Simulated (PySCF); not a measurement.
A series of related molecules.

All values: wB97X-D/def2-SVPD (PySCF) at GFN2-xTB geometries, gas phase, one conformer each. Core orbitals are frozen in the response; Δα² is half the sum of the squared differences of the principal polarisabilities.

(1) Rank by dipole moment, highest first.
A. `[CH3:1][S:2][SiH2:3][SiH2:4][SiH3:5]` with C1–S2–Si3–Si4 -67°, S2–Si3–Si4–Si5 -104°
B. `[H]/[N:1]=[CH:2]\[CH2:3][S:4][SiH2:5][SiH2:6][SiH3:7]` with N1–C2–C3–S4 -16°, C2–C3–S4–Si5 -67°, C3–S4–Si5–Si6 -38°, S4–Si5–Si6–Si7 -168°
C. `[N:1]#[C:2][CH2:3][S:4][SiH2:5][SiH2:6][SiH3:7]` with C2–C3–S4–Si5 50°, C3–S4–Si5–Si6 49°, S4–Si5–Si6–Si7 44°

(2) Rank by HOMO–LUMO gap, lowest first.
A. `CS[SiH2][SiH2][SiH3]`
B. `N#CCS[SiH2][SiH2][SiH3]`
C. `O=CCS[SiH2][SiH2][SiH3]`
D. `[H]/N=C\CS[SiH2][SiH2][SiH3]`

## Answers

(1) C (3.03 D), B (2.48 D), A (1.61 D).

(2) A (9.27 eV), C (9.45 eV), D (9.63 eV), B (9.85 eV).

All values together:

```json
{"SMILES": "CS[SiH2][SiH2][SiH3]", "change": "parent", "formula": "CH10SSi3", "μ (D)": "1.61", "HOMO (eV)": "-8.49", "LUMO (eV)": "0.78", "α (Å³)": "18.07", "Δα (Å³)": "6.36", "electrons": "74", "α per electron (Å³)": "0.244"}
{"SMILES": "[H]/N=C\\CS[SiH2][SiH2][SiH3]", "change": "H on C replaced by CH=NH", "formula": "C2H11NSSi3", "μ (D)": "2.48", "HOMO (eV)": "-8.94", "LUMO (eV)": "0.69", "α (Å³)": "20.48", "Δα (Å³)": "6.88", "electrons": "88", "α per electron (Å³)": "0.233"}
{"SMILES": "N#CCS[SiH2][SiH2][SiH3]", "change": "H on C replaced by CN", "formula": "C2H9NSSi3", "μ (D)": "3.03", "HOMO (eV)": "-9.11", "LUMO (eV)": "0.74", "α (Å³)": "19.51", "Δα (Å³)": "3.05", "electrons": "86", "α per electron (Å³)": "0.227"}
{"SMILES": "O=CCS[SiH2][SiH2][SiH3]", "change": "H on C replaced by CHO", "formula": "C2H10OSSi3", "μ (D)": "1.61", "HOMO (eV)": "-8.96", "LUMO (eV)": "0.50", "α (Å³)": "20.34", "Δα (Å³)": "9.77", "electrons": "88", "α per electron (Å³)": "0.231"}
```

Conformers: `[CH3:1][S:2][SiH2:3][SiH2:4][SiH3:5]` with C1–S2–Si3–Si4 -67°, S2–Si3–Si4–Si5 -104°; `[H]/[N:1]=[CH:2]\[CH2:3][S:4][SiH2:5][SiH2:6][SiH3:7]` with N1–C2–C3–S4 -16°, C2–C3–S4–Si5 -67°, C3–S4–Si5–Si6 -38°, S4–Si5–Si6–Si7 -168°; `[N:1]#[C:2][CH2:3][S:4][SiH2:5][SiH2:6][SiH3:7]` with C2–C3–S4–Si5 50°, C3–S4–Si5–Si6 49°, S4–Si5–Si6–Si7 44°; `[O:1]=[CH:2][CH2:3][S:4][SiH2:5][SiH2:6][SiH3:7]` with O1–C2–C3–S4 -95°, C2–C3–S4–Si5 73°, C3–S4–Si5–Si6 167°, S4–Si5–Si6–Si7 177°.

Problem. Give the shifts from the parent, `CS[SiH2][SiH2][SiH3]`.

Solution. 
| SMILES | change in μ (D) | change in HOMO (eV) | change in LUMO (eV) | change in mean α (Å³) |
| --- | --- | --- | --- | --- |
| [H]/N=C\CS[SiH2][SiH2][SiH3] | +0.87 | -0.45 | -0.09 | +2.41 |
| N#CCS[SiH2][SiH2][SiH3] | +1.42 | -0.62 | -0.04 | +1.44 |
| O=CCS[SiH2][SiH2][SiH3] | 0.00 | -0.47 | -0.28 | +2.27 |

Time and hardware: 4 timed runs behind this (TDDFT wB97X-D/def2-SVPD; inputs of 15 to 18 atoms) needed 56 s to 2.3 min of wall time each, on one thread of Arm Neoverse N1. The hosts were shared with other jobs.
